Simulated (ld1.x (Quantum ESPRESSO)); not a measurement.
**Building the PAW potential for W (PBE, scalar-relativistic).**

W (Z = 74), PAW, made with ld1.x (Quantum ESPRESSO) 7.5 (PBE, scalar-relativistic). Core [Kr] 4d10 4f14 5s2, reference 5p6 5d4 6s2 6p0. Waves: 6s (bound): rcut 1.75, rcutus 2.40 bohr; 6s channel at 0.55 Ry: rcut 1.75, rcutus 2.40 bohr; 5p (bound): rcut 1.65, rcutus 1.95 bohr; 6p (bound, empty): rcut 1.65, rcutus 1.95 bohr; 5d (bound): rcut 1.60, rcutus 1.80 bohr; 5d channel at 1.9 Ry: rcut 1.60, rcutus 1.80 bohr. Local part: all-electron potential smoothed inside 1.65 bohr (lloc = -2). Core correction: Bessel-smoothed model core, default radius (core density twice the valence density). Augmentation charge: BESSEL, radius 1.80 bohr.

All-electron outer shells of the reference configuration (PBE, scalar-relativistic, ld1.x):

```
shell  level (eV)  outermost node (bohr)  outermost maximum (bohr)
   5s      -79.07                   0.53                      0.96
   5p      -43.20                   0.57                      1.09
   4f      -33.21                      –                      0.43
   6s       -5.71                   1.28                      2.67
   5d       -4.48                   0.63                      1.49
   6p       -1.36                   1.54                      3.75
```

(1) Does the generator finish with these settings?

Results:

(1) No. ld1.x (Quantum ESPRESSO) 7.5 stopped with "new_paw_hamiltonian: negative rho": the pseudo-density turned negative during the self-consistent test, most likely because a state had been found with a wrong node count and its wave set to zero before. Before that it printed "Warning: n=1, l=0 expected 0 nodes, found 1".

Time and hardware: the run behind this lasted 0.73 s of wall time on one thread (processor not recorded).
